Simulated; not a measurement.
The gradient vanishes at this geometry of [HfBr4]+.

```xyz
5

Hf     0.0001    -0.0002    -0.0001
Br     2.0801    -0.3785    -1.3166
Br     0.6749     0.4697     2.3508
Br    -1.2334     1.8803    -1.0704
Br    -1.5218    -1.9715     0.0361
```
Charge +1, spin multiplicity 2.

Task: A frequency calculation with PBE/def2-TZVP with def2 ECPs, unrestricted follows. What does it show?

Result: Minimum. Harmonic wavenumbers (cm⁻¹): 42, 43, 43, 50, 53, 219, 219, 221, 221. At this point <S²> = 0.75. Spin–orbit coupling is left out, which matters for heavy atoms. The multiplicity was held at 2; other spin states were not compared, and one may lie lower.
